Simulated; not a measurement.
Consider the isomerisation: `[SiH3][SnH]1[CH2][CH2]1` → `C=C[SiH2][SnH3]`.

Calculated with an electronic-structure code (gas phase, PBE0-D4/def2-TZVP geometries, no zero-point term in ΔE). CCSD(T)/CBS adds triple-zeta CCSD(T) − MP2 to the extrapolated MP2 energy (def2 sets, frozen cores). Functionals use def2-TZVPP. B3LYP here is the variant with VWN-RPA as its local correlation; programs differ in this. def2 core potentials past Kr. For Sn outer-core shells are correlated without core-valence functions, which leaves a few kJ/mol of doubt a bond. One conformer a species, not always the lowest.

`[SiH3][SnH]1[CH2][CH2]1`:

Z-matrix (Å, degrees):
```
Si
Sn 1 2.632
H 1 1.491 2 117.8
H 1 1.492 2 107.8 3 121.1
H 1 1.494 2 109.9 3 -122.7
C 2 2.469 1 99.8 3 65.5
C 2 2.653 1 72.7 3 51.0
H 2 1.763 1 95.3 3 -28.0
H 6 1.084 2 97.1 1 -148.3
H 6 1.083 2 103.1 1 92.2
H 7 1.082 2 100.7 1 -89.0
H 7 1.084 2 108.0 1 34.3
```

`C=C[SiH2][SnH3]`:

Cartesian coordinates in Å:
```
C -0.840 -2.151 0.693
C -0.951 -0.826 0.737
Si 0.510 0.324 0.780
Sn 0.647 1.681 -1.394
H 0.128 -2.645 0.705
H -1.708 -2.802 0.646
H -1.950 -0.392 0.720
H 1.753 -0.478 0.947
H 0.396 1.278 1.917
H -0.824 2.502 -1.687
H 0.947 0.659 -2.731
H 1.893 2.850 -1.334
```

| level | ΔE (kJ/mol) | difference from CCSD(T)/CBS |
| --- | --- | --- |
| PBE-D4 | 14.0 | 17.2 |
| ωB97X-V | -22.8 | -19.6 |
| B2PLYP | -2.9 | 0.3 |
| PBE | 10.8 | 14.0 |
| PBE0 | -2.8 | 0.4 |
| B3LYP | -1.5 | 1.7 |
| MP2/def2-TZVPP | 0.5 | 3.7 |
| SCS-MP2/def2-TZVPP | -8.3 | -5.1 |
| MP2/def2-QZVPP | 6.1 | 9.3 |
| SCS-MP2/def2-QZVPP | -4.4 | -1.2 |
| CCSD(T)/CBS | -3.2 | 0 |

Largest T1 diagnostic among the species: 0.016.

From PBE to PBE0 (25 % exact exchange), in def2-TZVPP and without D4, ΔE moves by −13.6 kJ/mol. In def2-TZVPP, CCSD(T) changes the Hartree–Fock value by +29.9 kJ/mol (the triples alone add +6.4 kJ/mol) and MP2 changes it by +43.6 kJ/mol. The D4 term adds +5.5 kJ/mol with B3LYP and +2.6 kJ/mol with PBE0; it sums over pairs of atoms, weighted by their polarisabilities, and B3LYP, whose exchange is more repulsive, gets the larger term.

CCSD(T)/CBS has its own doubt, a few kJ/mol and more with outer-core shells, so smaller differences from it don't rank the levels.

Wall-clock times of runs on species here (12 atoms): PBE-D4/def2-TZVPP single point (2 runs), 1.9 to 3 s each; PBE0-D4/def2-TZVPP single point (2 runs), 2.3 to 3.4 s each; wB97X-V/def2-TZVPP single point (2 runs), 5 to 7 s each; PBE0-D4/def2-TZVP relaxation (2 runs), 23 to 33 s each; CCSD(T)/def2-TZVPP single point (2 runs), 64 s to 2.7 min each; PBE0-D4/def2-TZVP vibrational analysis, 2.7 min. They ran on 4 threads of AMD EPYC 7R13 or Intel Xeon 6975P-C. The hosts were shared, so the times are rough. The program was a development build.
